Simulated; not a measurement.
A set of 12 reactions (ligand exchange), with CCSD(T)/CBS values in kJ/mol:

```json
{"reaction": "`C[Se]C#N` + `[AsH3]` → `C[Se][AsH2]` + `C#N`", "ΔE": "-58.6"}
{"reaction": "`N[CH]([AlH2])[SiH3]` + HI → `[AlH2][I]` + `NC[SiH3]`", "ΔE": "-163.9"}
{"reaction": "`[OH][GeH2][CH2][SiH](O)Cl` + HI → `[OH][GeH2][I]` + `C[SiH](O)Cl`", "ΔE": "-75.6"}
{"reaction": "`C[SiH2]Br` + `C#CO` → `C#CO[SiH2]Br` + CH₄", "ΔE": "-92.1"}
{"reaction": "`[CH3][AlH][CH2][SiH2]F` + `N[SiH](O)O` → `O[SiH](O)N[SiH2]F` + `[CH3][AlH][CH3]`", "ΔE": "-55.5"}
{"reaction": "`B[Se][CH2][AlH][SH]` + H₂S → `[SH][AlH][SH]` + `B[Se]C`", "ΔE": "-96.1"}
{"reaction": "`C[SiH2][SiH2]Cl` + `N[SiH3]` → `[SiH3]N[SiH2][SiH2]Cl` + CH₄", "ΔE": "-59.3"}
{"reaction": "`C[C](=N)[GeH2][OH]` + `NCF` → `[OH][GeH2][NH]CF` + `CC=N`", "ΔE": "-30.7"}
{"reaction": "`C[C](=N)[GeH2][OH]` + `N[SiH](O)Cl` → `[OH][GeH2][NH][SiH](O)Cl` + `CC=N`", "ΔE": "-46.4"}
{"reaction": "`O[SiH](O)/C=C\\[SiH2]F` + `BN[SiH3]` → `BN([SiH3])[SiH2]F` + `C=C[SiH](O)O`", "ΔE": "-56.2"}
{"reaction": "`N[SiH](O)Cl` + CH₃SH → `CS[SiH](N)O` + HCl", "ΔE": "47.1"}
{"reaction": "`C[Si](F)(F)[SiH3]` + `[OH][GaH2]` → `[SiH3][O][GaH2]` + `C[SiH](F)F`", "ΔE": "-112.4"}
```

Program: an electronic-structure code. Geometries: PBE0-D4/def2-TZVP. ΔE: electronic, gas phase. CCSD(T)/CBS is the MP2 limit (def2-TZVPP, def2-QZVPP) plus CCSD(T) − MP2 in def2-TZVPP, frozen cores. This one scheme is used for every species. Functionals use def2-TZVPP. B3LYP here is the variant with VWN-RPA as its local correlation; programs differ in this. Elements past krypton have def2 core potentials. For As, Br, Ga, Ge, I, Se outer-core shells are correlated without core-valence functions, which leaves a few kJ/mol of doubt a bond. Scalar relativity is left out up to krypton. One conformer a species, not always the lowest.

Q: Give the mean, mean absolute and largest difference (level minus CCSD(T)/CBS, kJ/mol) for: r2SCAN-D4, PBE0-D4, B3LYP-D4, ωB97X-V, B2PLYP, PBE0, B3LYP, HF/def2-TZVPP, MP2/def2-TZVPP, CCSD/def2-TZVPP, HF/def2-QZVPP, SCS-MP2/def2-QZVPP, HF/CBS(def2), CCSD/CBS(def2). (Best estimate.)

A: the program gave:
| level | mean | mean absolute | largest |
| --- | --- | --- | --- |
| r2SCAN-D4 | 2.1 | 4.0 | 8.1 |
| PBE0-D4 | 4.4 | 5.8 | 18.5 |
| B3LYP-D4 | 0.1 | 3.4 | 6.5 |
| ωB97X-V | 1.3 | 3.3 | 6.5 |
| B2PLYP | -1.3 | 4.1 | -11.0 |
| PBE0 | 4.3 | 7.5 | 17.1 |
| B3LYP | 0.0 | 5.5 | -16.4 |
| HF/def2-TZVPP | -11.9 | 14.8 | -31.7 |
| MP2/def2-TZVPP | -1.8 | 2.8 | -10.7 |
| CCSD/def2-TZVPP | -0.6 | 3.0 | -6.3 |
| HF/def2-QZVPP | -12.4 | 15.3 | -33.7 |
| SCS-MP2/def2-QZVPP | -3.6 | 4.6 | -14.5 |
| HF/CBS(def2) | -12.4 | 15.3 | -34.0 |
| CCSD/CBS(def2) | -1.4 | 2.0 | -4.2 |

The largest T1 diagnostic in the set is 0.015, for `[OH][GaH2]` (customary mark 0.02).

CCSD(T)/CBS is a level of theory with its own doubt, and the functionals carry their triple-zeta basis error, so these figures describe this set and don't rank the functionals.

Wall times of runs on species here (2 to 14 atoms): PBE0-D4/def2-TZVPP single point (43 runs), 0.2 to 14 s each on 2 to 4 threads, plus one NVIDIA H100 GPU for 4 of the runs; r2SCAN-D4/def2-TZVPP single point (43 runs), 0.45 to 17 s each on 2 to 4 threads, plus one NVIDIA H100 GPU for 4 of the runs; wB97X-V/def2-TZVPP single point (43 runs), 0.45 to 19 s each on 2 to 4 threads, plus one NVIDIA H100 GPU for 4 of the runs; CCSD(T)/def2-TZVPP single point (43 runs), 0.25 s to 10 min each on 2 to 4 threads, plus one NVIDIA H100 GPU for 8 of the runs; MP2/def2-QZVPP single point (28 runs), 5 to 62 s each on 2 to 4 threads, plus one NVIDIA H100 GPU for 4 of the runs; PBE0-D4/def2-TZVP vibrational analysis (33 runs), 1.5 s to 7.8 min each on 2 to 4 threads. They ran on various AMD EPYC, Arm Neoverse and Intel Xeon processors (where recorded). Some hosts and some GPUs were shared, and the program was a development build.
